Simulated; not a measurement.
The numbers below are computed, except where a source is named.
Md XXIV, configuration [Xe] 4f14 5d10.

Level of theory: non-relativistic Kohn-Sham, PBE, spin-polarised, spherical densities, point nucleus; relativity is left out, which matters for an element this heavy (a radial shooting solver on a logarithmic mesh with Libxc functionals).

Energy parts (eV):
part                       energy
total                  -866824.43
kinetic                 866691.58
electron-nucleus      -2012844.99
Hartree                 292531.76
exchange-correlation    -13202.78

Orbitals (lengths in bohr, moments of r in powers of bohr; r(max) is where P^2 peaks; r(90%) holds 90 % of the orbital's charge):
| orbital | occ. | eigenvalue (eV) | r(90%) | r(max) | <r> |
|---|---|---|---|---|---|
| 1s | 2 | -122499.7 | 0.0266 | 0.009938 | 0.01496 |
| 2s | 2 | -22107.36 | 0.0955 | 0.05363 | 0.06240 |
| 2p | 6 | -21473.05 | 0.0847 | 0.04146 | 0.05256 |
| 3s | 2 | -6151.157 | 0.224 | 0.1441 | 0.1542 |
| 3p | 6 | -5835.026 | 0.216 | 0.1347 | 0.1458 |
| 3d | 10 | -5244.357 | 0.193 | 0.1046 | 0.1259 |
| 4s | 2 | -2019.644 | 0.458 | 0.3099 | 0.3226 |
| 4p | 6 | -1868.674 | 0.459 | 0.3057 | 0.3203 |
| 4d | 10 | -1586.122 | 0.459 | 0.2917 | 0.3129 |
| 4f | 14 | -1192.158 | 0.446 | 0.2423 | 0.2927 |
| 5s | 2 | -834.4772 | 0.871 | 0.6109 | 0.6253 |
| 5p | 6 | -769.6547 | 0.896 | 0.6218 | 0.6396 |
| 5d | 10 | -652.2748 | 0.952 | 0.6445 | 0.6708 |
| 6s | 0 | -448.6714 | 1.50 | 1.105 | 1.091 |
| 6p | 0 | -419.6829 | 1.55 | 1.142 | 1.127 |

The highest occupied level is 5d at -652.27 eV. Virial ratio -V/T = 2.00015. The density falls to 0.001 e/bohr^3 at r = 1.63 bohr. The electron density at the nucleus is 7.459e+05 e/bohr^3. For comparison, the ionisation energy in NIST's Atomic Spectra Database is 659 eV (theoretical). In exact Kohn-Sham theory the highest level is minus the ionisation energy, but local and semilocal functionals leave it too shallow, through self-interaction and a potential that decays too fast; potentials with the right tail come closer.

Cost: the run behind this took 0.25 s on one thread (processor not recorded).
